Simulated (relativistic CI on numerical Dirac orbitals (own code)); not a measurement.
Method of calculation: Dirac-Coulomb-Breit CI, separate exchange-only KLI orbitals for each configuration, QED by a radiative potential, unscaled Slater integrals (own radial code, finite nucleus).

Configurations in the expansion: 1s2, 1s 2s, 1s 2p, 1s 3s, 1s 3p, 1s 3d, 1s 4s, 1s 4p, 1s 4d, 1s 4f, 1s 5s, 1s 5p, 1s 5d, 1s 5f, 1s 5g, 1s 6s, 1s 6p, 1s 6d, 2s2. Levels of other configurations are missing.

At this charge energies of transitions that change n are usually good to better than 1 %, and those within a shell (Δn = 0) to a few per cent.

Outline of the computed level scheme of Th LXXXIX. Lowest level of each configuration: 1s2 1S_0 at 0 eV; 1s 2s 3S_1 at 91284 eV; 1s 2p 3P°_1 at 91428 eV; 1s 3s 3S_1 at 109444 eV; 1s 3p 3P°_1 at 109481 eV; 1s 3d 3D_2 at 110661 eV; 1s 4s 3S_1 at 115606 eV; 1s 4p 3P°_1 at 115621 eV; 1s 4d 3D_2 at 116113 eV.

Some strong electric-dipole decays among the lowest 27 levels: 1s 2p 1P°_1 → 1s2 1S_0 (4.7e+16 s⁻¹); 1s 2p 3P°_1 → 1s2 1S_0 (2.8e+16 s⁻¹); 1s 3p 1P°_1 → 1s2 1S_0 (1.4e+16 s⁻¹); 1s 3p 3P°_1 → 1s2 1S_0 (6.2e+15 s⁻¹); 1s 4p 1P°_1 → 1s2 1S_0 (5.6e+15 s⁻¹); 1s 3d 3D_2 → 1s 2p 3P°_1 (4.0e+15 s⁻¹); 1s 3d 3D_3 → 1s 2p 3P°_2 (4.0e+15 s⁻¹); 1s 3d 1D_2 → 1s 2p 1P°_1 (3.6e+15 s⁻¹).

LS names give the leading component of a level, which can be under half, so a name can repeat, a term be missing and a line seem to break the LS rules.

Cost: a run of the calculation behind this needed 2.2 s of wall time on one thread (processor not recorded).
